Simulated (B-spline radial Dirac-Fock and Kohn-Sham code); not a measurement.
## X-ray emission lines of Ac⁴⁸⁺

System: Ac⁴⁸⁺, configuration [Kr] 4d5.

The run's input, task.json:

```json
{"items": [{
  "Z": 89,
  "q": 48,
  "cfg": [[1, 0, 2], [2, 0, 2], [2, 1, 6], [3, 0, 2], [3, 1, 6], [3, 2, 10], [4, 0, 2], [4, 1, 6], [4, 2, 5]],
  "A": 227,
  "rrms": 5.6697,
  "do": ["binding"]
}]}
```

Command: `python xray_run.py task.json out`

These are calculated numbers from an atomic code on a B-spline grid; the model is ΔSCF Dirac-Fock with Breit, self-energy and vacuum polarisation, finite nucleus, configuration average. A line energy is the difference of two single-hole energies; the list is a selection of electric-dipole transitions between resolved j subshells. No correlation.

| line | energy (keV) | wavelength (Å) |
| --- | --- | --- |
| K-N3 | 106.240 | 0.11670 |
| K-N2 | 105.999 | 0.11697 |
| K-M3 | 102.921 | 0.12047 |
| K-M2 | 102.160 | 0.12136 |
| K-L3 | 90.885 | 0.13642 |
| K-L2 | 87.672 | 0.14142 |
| L1-N3 | 19.337 | 0.64118 |
| L1-N2 | 19.095 | 0.64930 |
| L2-N1 | 18.169 | 0.68239 |
| L1-M3 | 16.017 | 0.77406 |
| L2-M4 | 15.780 | 0.78568 |
| L1-M2 | 15.257 | 0.81265 |
| L3-N1 | 14.955 | 0.82903 |
| L2-M1 | 14.149 | 0.87626 |
| L3-M5 | 12.722 | 0.97458 |
| L3-M4 | 12.567 | 0.98662 |
| L3-M1 | 10.935 | 1.1338 |
| M5-N3 | 2.6331 | 4.7087 |
| M4-N2 | 2.5467 | 4.8685 |
